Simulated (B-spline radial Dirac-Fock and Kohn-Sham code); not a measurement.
**The N5-O23O23 Auger spectrum of Lr³⁺**

System: lawrencium as Lr³⁺, [Rn] 5f14.

Level of theory: ΔSCF Dirac-Fock with Breit, self-energy and vacuum polarisation, finite nucleus, configuration average; a radial finite-basis atomic code. The two-hole levels come from diagonalising the Coulomb interaction among the jj configurations; intensities are independent-particle Coulomb rates. Kinetic energies are from the vacuum level. Electron correlation is not included.

```
kinetic energy (eV)  J  leading jj holes (weight)  leading LS term (weight)  intensity (%)
              200.0  0                O2O2 (1.00)                ³P0 (0.64)            8.3
              318.5  2                O2O3 (1.00)                ¹D2 (0.68)           68.1
              321.7  1                O2O3 (1.00)                ³P1 (1.00)            3.1
              430.9  0                O3O3 (1.00)                ¹S0 (0.64)            2.2
              437.4  2                O3O3 (1.00)                ³P2 (0.68)           18.3
```

The strongest line, by its leading LS label ¹D2, lies at 318.5 eV. The mean weight of the leading component is 1.00 in jj and 0.73 in LS coupling, so jj labels describe these levels better.

Values without a named source are computed, but for edge energies of neutral atoms, which are taken from tables.
